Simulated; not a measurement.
Species: Lr33+. Configuration: [Xe] 4f14 5d2. All-electron calculation, scalar-relativistic Kohn-Sham, PBEsol, spin-polarised, spherical densities, finite nucleus; open shells are filled with parallel spins first (spin-orbit coupling, left out, can overturn this in heavy ions); Fermi nuclear charge, rms radius 5.95 fm (estimated from 0.836 A^(1/3) + 0.57 fm). Program: a radial shooting solver on a logarithmic mesh with Libxc functionals.

Normalised radial functions P(r) = r R(r), r in bohr:

| r | 5d up |
|---|---|
| 0.002064 | 0.0004 |
| 0.002688 | 0.0008 |
| 0.0035 | 0.0016 |
| 0.004521 | 0.0031 |
| 0.005886 | 0.0061 |
| 0.007665 | 0.0119 |
| 0.009981 | 0.0230 |
| 0.013 | 0.0434 |
| 0.01679 | 0.0785 |
| 0.02186 | 0.1395 |
| 0.02846 | 0.2357 |
| 0.03706 | 0.3722 |
| 0.04788 | 0.5300 |
| 0.06234 | 0.6678 |
| 0.08118 | 0.6791 |
| 0.1057 | 0.4413 |
| 0.1365 | -0.0630 |
| 0.1778 | -0.6789 |
| 0.2315 | -0.9597 |
| 0.3015 | -0.5188 |
| 0.3894 | 0.4793 |
| 0.5071 | 1.3911 |
| 0.6603 | 1.4914 |
| 0.8597 | 0.8833 |
| 1.111 | 0.2977 |
| 1.446 | 0.0474 |
| 1.883 | 0.0030 |

5d up: eigenvalue -1032.5 eV, 2 radial nodes at r = 0.133, 0.347 bohr, <r> = 0.602 bohr, 90 % of the charge inside 0.851 bohr.

The run behind this took 0.28 s on one thread (processor not recorded).
